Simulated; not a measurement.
The numbers below are computed, except where a source is named.
Lu4+, configuration [Kr] 4d10 4f13 5s1 5p6 5f1 (not the ground configuration). Level of theory: scalar-relativistic Kohn-Sham, BLYP, spin-polarised, spherical densities, finite nucleus; open shells are filled with parallel spins first (spin-orbit coupling, left out, can overturn this in heavy ions); Fermi nuclear charge, rms radius 5.37 fm (a radial shooting solver on a logarithmic mesh with Libxc functionals).

Radial electron density D(r) = 4 pi r^2 rho(r):

r (bohr)  D(r) (e/bohr)  spin D(r)
0.003791          42.01     0.0206
0.005138          58.30     0.0272
0.006963          75.69     0.0324
0.009513          90.37     0.0325
0.01289           96.40     0.0241
0.01747           92.44    0.00893
0.02368           85.75   0.000349
0.03209           91.22     0.0202
0.04384           114.2     0.0672
0.05942           129.3     0.0753
0.08053           114.0     0.0153
0.1091            98.59     0.0520
0.1479            113.6      0.277
0.2021            104.3      0.451
0.2739            62.97      0.936
0.3712            61.99       1.77
0.503             64.67       1.60
0.6817            37.27       1.42
0.9239            18.27       1.82
1.262             10.25       1.23
1.711             3.859      0.444
2.318            0.8941      0.324
3.142            0.3889      0.357
4.258            0.2001      0.200
5.818           0.03893     0.0389
7.884          0.002073    0.00207

D(r) has 4 maxima, at r = 0.0132, 0.0594, 0.165, 0.446 bohr, and minima at 0.0252, 0.108, 0.316 bohr, inside which lie 1.91, 11.13, 29.80 electrons.

Run time: the run behind this took 0.26 s of wall time on one thread (processor not recorded).
